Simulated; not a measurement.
Reactions of `NC([TeH])[SiH2]F`.

Calculated with an electronic-structure code (gas phase, PBE0-D4/def2-TZVP geometries, no zero-point term in ΔE). CBS: MP2 limit from def2 TZ/QZ plus the TZ coupled-cluster correction, frozen cores. This one scheme is used for every species, atoms too. Functionals use def2-TZVPP. No spin–orbit coupling; open shells (•) take unrestricted orbitals. Spin–orbit coupling would lower the free atoms: a little for C, F, Si; strongly for Te. Elements past krypton have def2 core potentials. For Te outer-core shells are correlated without core-valence functions, so the limit isn't a true one: a few kJ/mol of doubt a bond, and 10 to 20 or more in all where bonds break to atoms. One conformer a species, not always the lowest.

```json
{"reaction": "`NC([TeH])[SiH2]F` + H₂ → `F[SiH2]C[TeH]` + NH₃", "CCSD(T)/CBS(def2) (kJ/mol)": "-100"}
{"reaction": "`NC([TeH])[SiH2]F` → C• + F• + 6 H• + N• + Si• + Te•", "CCSD(T)/CBS(def2) (kJ/mol)": "3678"}
{"reaction": "`NC([TeH])[SiH2]F` + H₂ → `NC[TeH]` + `F[SiH3]`", "CCSD(T)/CBS(def2) (kJ/mol)": "-2"}
{"reaction": "`NC([TeH])[SiH2]F` + PH₃ → `P[TeH]` + `NC[SiH2]F`", "CCSD(T)/CBS(def2) (kJ/mol)": "-44"}
{"reaction": "`NC([TeH])[SiH2]F` + `CN[SiH2]F` → `CN([SiH2]F)[SiH2]F` + `NC[TeH]`", "CCSD(T)/CBS(def2) (kJ/mol)": "?"}
{"reaction": "`NC([TeH])[SiH2]F` → `[SiH2]` + `NC(F)[TeH]`", "CCSD(T)/CBS(def2) (kJ/mol)": "?"}
{"reaction": "`NC([TeH])[SiH2]F` → `F[SiH]` + `NC[TeH]`", "CCSD(T)/CBS(def2) (kJ/mol)": "?"}
{"reaction": "`NC([TeH])[SiH2]F` + `OBO` → `OB(O)[TeH]` + `NC[SiH2]F`", "CCSD(T)/CBS(def2) (kJ/mol)": "-42"}
{"reaction": "`NC([TeH])[SiH2]F` + `CO[SiH2]N` → `CO[SiH2]N[SiH2]F` + `NC[TeH]`", "CCSD(T)/CBS(def2) (kJ/mol)": "-62"}
```

Task: Fill in the missing values. (Best estimate.)

Result: the program gave: `NC([TeH])[SiH2]F` + `CN[SiH2]F` → `CN([SiH2]F)[SiH2]F` + `NC[TeH]`: -58.4 kJ/mol; `NC([TeH])[SiH2]F` → `[SiH2]` + `NC(F)[TeH]`: +447.3 kJ/mol; `NC([TeH])[SiH2]F` → `F[SiH]` + `NC[TeH]`: +219.2 kJ/mol.

Largest T1 diagnostic: 0.015, for `F[SiH]`.

Wall times of runs on species here (2 to 14 atoms): PBE0-D4/def2-TZVPP single point (18 runs), 0.05 to 11 s each on 2 to 4 threads, plus one NVIDIA H100 GPU for 2 of the runs; PBE0-D4/def2-TZVP relaxation (18 runs), 0.15 s to 2.1 min each on 2 to 4 threads, plus one NVIDIA H100 GPU for 4 of the runs. They ran on various AMD EPYC and Arm Neoverse processors (where recorded). Some hosts and some GPUs were shared with other jobs. The program was a development build.
